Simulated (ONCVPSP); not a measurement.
Scattering properties, ONCV potential for Cf

- Element: californium
- Generator: ONCVPSP 4.0.1
- Type: optimised norm-conserving Vanderbilt (ONCV)
- Functional: PBEsol
- Relativity: scalar-relativistic
- Frozen core: [Xe] 4f14 5d10
- Valence charge: 20
- Reference configuration: 5f10 6s2 6p6 7s1 (charge +1)
- Partial waves: 6s+7s: rc 2.10 bohr, ncon 4, nbas 8, qcut 5.3 1/bohr, 2 projectors; 6p: rc 1.90 bohr, ncon 4, nbas 8, qcut 4.2 1/bohr, 2 projectors, debl 2.9 Ha; d scattering state at 0.03 Ha: rc 1.80 bohr, ncon 4, nbas 7, qcut 4.6 1/bohr, 1 projector; 5f: rc 1.05 bohr, ncon 4, nbas 8, qcut 9.6 1/bohr, 3 projectors, debl 1.2 Ha
- Local potential: polynomial inside 0.95 bohr (lpopt 1, dvloc0 3 Ha)
- Core correction: Teter function, fcfact 4.75, rcfact 1.2

In the d channel the program set the typed energies aside and used 0.050 Ha.

The phase is arctan(r·R′/R) of the radial function R(r), unwrapped; energies in Ha, scanned from -4 to 5 Ha. A pole is an energy at which the radial function vanishes at the test radius. The pseudo phase is shifted by a multiple of π to meet the all-electron one at the reference energy, and phase errors are pseudo minus all-electron; the curves can meet again beyond the range given. Levels narrower than the energy grid can be missing from the lists of poles.

```tsv
channel	radius (bohr)	reference energy (Ha)	poles, all-electron	poles, pseudo	unbroken range about the reference energy with phases within 0.05 rad	phase error 1 Ha above the reference energy (rad)
s	2.14	-0.34	-2.07, 4.01	-2.07, 3.85	the whole range	-0.002
p	1.93	-1.13	0.06	0.05	below 0.7	-0.001
d	1.83	0.05	2.97	0.35, 3.33	-0.6 to 0.3	-3.106
f	1.07	-0.39	3.79	3.79	the whole range	+0.000
```

Note: ghosts flagged at negative energy: s at -174.3 eV, f at -279.6 eV (a further GHOST(-) flag falls on a real empty level of the atom); GHOST(+) flagged for d at 9.4 eV, p at 19.0 eV. A true bound ghost makes a file unfit for plane-wave use.

Phases in the f channel:

```csv
E (Ha),all-electron,pseudo
-3.98,0.849,0.849
-3.50,0.723,0.723
-3.02,0.546,0.546
-2.54,0.297,0.297
-2.06,-0.030,-0.030
-1.58,-0.387,-0.387
-1.10,-0.699,-0.699
-0.62,-0.931,-0.931
-0.14,-1.096,-1.096
0.34,-1.214,-1.214
0.82,-1.301,-1.301
1.30,-1.368,-1.368
1.78,-1.422,-1.422
2.26,-1.466,-1.466
2.74,-1.504,-1.504
3.22,-1.536,-1.536
3.70,-1.566,-1.566
4.18,-1.593,-1.593
4.66,-1.618,-1.618
```

Cost: the ONCVPSP run behind this took 6.7 s of wall time on one thread (processor not recorded).
